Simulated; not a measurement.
Results of a calculation; reference values are marked as such.
All-electron atom: Hs in [Rn] 5f14 6d6 7s2 (the NIST ground configuration). Code: a radial shooting solver on a logarithmic mesh with Libxc functionals. Model: scalar-relativistic Kohn-Sham, PBE, spin-polarised, spherical densities, finite nucleus; open shells are filled with parallel spins first (spin-orbit coupling, left out, can overturn this in heavy ions); Fermi nuclear charge, rms radius 5.97 fm (estimated from 0.836 A^(1/3) + 0.57 fm); hard spherical wall at 3 bohr.

Normalised radial functions P(r) = r R(r), r in bohr:

```
   r/bohr * 5f up, o 7s up, + 7p up (the largest magnitude, 1.22, reaches the edge; | marks zero, & curves that meet)
0.0005307                             &o
0.0006129                             &o
0.0007021                             &o
0.0008109                             &o
 0.000929                             & o
 0.001064                             & o
 0.001229                             & o
 0.001408                             & o
 0.001626                             & o
 0.001863                             & o
 0.002152                             & o
 0.002465                             & o
 0.002825                             & o
 0.003262                             *+o
 0.003737                             *+o
 0.004316                             *+o
 0.004945                             *+o
 0.005665                             *+o
 0.006543                             *+o
 0.007496                             *o+
 0.008657                             *o+
 0.009918                             & +
  0.01136                             &  +
  0.01312                            o*  +
  0.01503                            o*  +
  0.01736                           o *  +
  0.01989                          o  *   +
  0.02297                          o  *   +
  0.02632                          o  *   +
  0.03016                          o  *  +
  0.03483                          o  |* +
   0.0399                           o |*+
  0.04608                             &*
  0.05279                            +|o*
  0.06048                          +  |  &
  0.06985                         +   |   &
  0.08003                        +    |   o *
  0.09242                        +    |   o   *
   0.1059                         +   |  o      *
   0.1223                           + o           *
   0.1401                           o |+            *
   0.1605                        o    |   +          *
   0.1854                       o     |     +        *
   0.2124                        o    |      +      *
   0.2453                          o  |     +    *
    0.281                             |o+   *
   0.3219                           + *    o
   0.3718                     *+      |       o
    0.426              *    +         |       o
   0.4919        *           +        |   o
   0.5636    *                   +   o|
   0.6457  *                   o      |+
   0.7457   *              o          |       +
   0.8544     *           o           |            +
   0.9867         *         o         |              +
     1.13             *           o   |            +
    1.306                 *           |    o +
    1.496                    *      + |            o
    1.714                 +     *     |                  o
    1.979         +               *   |                     o
    2.267       +                   * |                  o
    2.619              +             *|           o
        3                             &
```

5f up: eigenvalue -22.420 eV, 1 radial node at r = 0.321 bohr, <r> = 0.813 bohr, 90 % of the charge inside 1.25 bohr. 7s up: eigenvalue 18.995 eV, 6 radial nodes at r = 0.0111, 0.0479, 0.124, 0.269, 0.550, 1.20 bohr, <r> = 1.87 bohr, 90 % of the charge inside 2.46 bohr. 7p up (empty): eigenvalue 44.917 eV, 5 radial nodes at r = 0.0477, 0.135, 0.301, 0.638, 1.45 bohr, <r> = 1.88 bohr, 90 % of the charge inside 2.54 bohr.

Run time: the run behind this took 0.41 s of wall time on one thread (processor not recorded).
